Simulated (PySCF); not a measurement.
**Relativistic terms along the 12-electron series**

Hartree-Fock calculated with PySCF 2.14 for the closed shells 1s1/2, 2s1/2, 2p1/2, 2p3/2, 3s1/2, each ion in its own even-tempered s, p basis with a Gaussian nucleus. DC is four-component Dirac-Coulomb; Gaunt and Breit enter at first order (for levels, after relaxing the spinors in their mean field); X2C-1e keeps the bare 1/r₁₂; QED is absent.

```
  ion  E(DC) (hartree)  DC − non-relativistic (hartree)  X2C-1e − DC (hartree)  Gaunt (hartree)  Breit (hartree)
 Cl⁵⁺         -453.866                           -1.457                0.04141           0.1155           0.1071
 V¹¹⁺         -900.797                           -5.347                 0.1105           0.3228           0.2969
Zn¹⁸⁺        -1621.157                           -16.59                 0.2582           0.7791           0.7133
Sr²⁶⁺        -2713.599                           -45.23                 0.5452            1.686            1.539
Cd³⁶⁺        -4500.145                           -122.0                  1.140            3.593            3.276
Ba⁴⁴⁺        -6285.785                           -235.8                  1.861            5.919            5.395
Sm⁵⁰⁺        -7846.927                           -365.8                  2.583            8.241            7.512
Lu⁵⁹⁺       -10574.072                           -661.3                  4.037            12.85            11.72
Rn⁷⁴⁺       -16289.770                            -1564                  7.868            24.42            22.32
Rf⁹²⁺       -25626.259                            -3873                  16.72            47.80            43.88
```

Task: With what power of Z does each term grow between Z = 23 and Z = 104?

Result: DC − non-relativistic: 4.36; X2C-1e − DC: 3.33; Gaunt: 3.31; Breit: 3.31. One-electron relativistic terms scale as Z⁴α² at low Z and faster as Zα grows; two-electron ones (picture change, Gaunt, Breit) as Z³α².

Timing: 10 timed runs behind this took 94 s to 4 min of wall time each (median 2.6 min), on one thread of various AMD EPYC, Arm Neoverse and Intel Xeon processors. The hosts were shared with other jobs.
